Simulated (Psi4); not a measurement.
Here is a job for Psi4.
```
memory 2 GB

molecule mol {
-1 1
C    -1.428612    0.330961    0.086486
S     0.217710   -0.492669   -0.169667
O     1.290266    0.557391    0.224898
H    -1.540656    0.620627    1.130924
H    -2.188464   -0.397162   -0.187455
H    -1.504687    1.214335   -0.546896
}

set {
  basis sto-3g
  reference rks
  scf_type pk
  puream true
  d_convergence 1e-8
  dft_radial_points 99
  dft_spherical_points 590
}

energy('wb97x')
print_variables()
```

Problem. What does this run give for the total energy, nuclear repulsion energy, number of basis functions?

Solution. 
```json
{
  "total_energy": "-507.1016 Eh",
  "nuclear_repulsion_energy": "104.3416 Eh",
  "number_of_basis_functions": "22"
}
```

A gas-phase anion may not be bound at this level; its values then depend on the basis.
